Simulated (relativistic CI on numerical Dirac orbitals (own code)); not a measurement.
# One change at a time: Ra⁷⁰⁺

Base calculation: Dirac-Coulomb-Breit CI, separate exchange-only KLI orbitals for each configuration, model QED (radiative potential, 1s self-energy scaled to tabulated hydrogen-like ionisation energies), unscaled Slater integrals.

CI space (outside the closed core [Ne]): 3s²3p⁶, 3s²3p⁵3d, 3s3p⁶3d, 3s²3p⁵4s, 3s²3p⁵4p, 3s²3p⁵4d, 3s²3p⁵4f, 3s3p⁶4s, 3p⁶3d², 3p⁵3d³, 3p⁵3d²4s, 3p⁵3d²4p, 3p⁵3d²4d, 3p⁵3d²4f, 3p⁶3d4s, 3p⁵3d4s², 3p⁵3d4s4p, 3p⁵3d4s4d, 3p⁵3d4s4f. Double excitations out of closed p, d and f shells are left out; levels of such configurations are missing from the list, as are those of other unlisted configurations, and high levels can miss mixing partners.

The lowest level and the first level of each name with at least 55 % of one term (blank where a level has no safe partner in the second run):

| Level | Base (eV) | Shift (eV) |
| --- | --- | --- |
| 3s²3p⁶ ¹S0 | 0.00 | 0.00 |
| 3s²3p⁵3d ³P°0 | 297.85 | -24.06 |
| 3s²3p⁵3d ³P°1 | 313.27 | -39.48 |
| 3s²3p⁵3d ³F°4 | 482.52 | -197.58 |
| 3s²3p⁵3d ³D°3 | 503.64 |  |
| 3s²3p⁵3d ¹P°1 | 540.77 |  |
| 3s²3p⁵3d ³F°2 | 1118.82 |  |
| 3s3p⁶3d ³D1 | 1410.55 | -893.81 |
| 3s3p⁶3d ³D2 | 1419.65 | -902.91 |
| 3s3p⁶3d ³D3 | 1585.56 | -1068.81 |
| 3s3p⁶3d ¹D2 | 1603.41 | -1065.38 |
| 3p⁶3d² ³F2 | 2841.68 | -1793.59 |
| 3p⁶3d² ³P0 | 2873.80 | -1807.22 |
| 3p⁶3d² ³F3 | 3011.68 | -1963.58 |

At this charge energies of transitions that change n are usually good to better than 1 %, and those within a shell (Δn = 0) to a few per cent.

Task: One thing was changed in a second run, which moved the levels as shown. Which?
A. QED terms removed
B. Breit term removed
C. non-relativistic limit
D. configuration mixing switched off

Result: C. Non-relativistic limit. Without relativity the fine structure collapses and s electrons lose their extra binding.

LS names give the leading component of a level, which can be under half, so a name can repeat, a term be missing and a line seem to break the LS rules.

Of two timed runs behind this, the shorter took 1.2 s of wall time and the longer 4.4 s, on one thread of Intel Xeon Platinum 8259CL (Skylake/Cascade Lake). The hosts were shared, so the times are rough.
